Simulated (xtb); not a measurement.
xtb was given this input:
```
$ xtb mol.xyz --gfn 2 --chrg 1 --opt vtight --json

# file mol.xyz
3

I     -1.96910272    -0.00869470     0.06795096
B     -0.01460344    -0.05686642     0.02145255
I      1.93443117     0.11401131    -0.04659068
```

Give the total energy at the end of the optimisation at the level GFN2-xTB (xtb).

-8.3922 Eh

Predict the HOMO-LUMO gap from GFN2-xTB.

3.77 eV
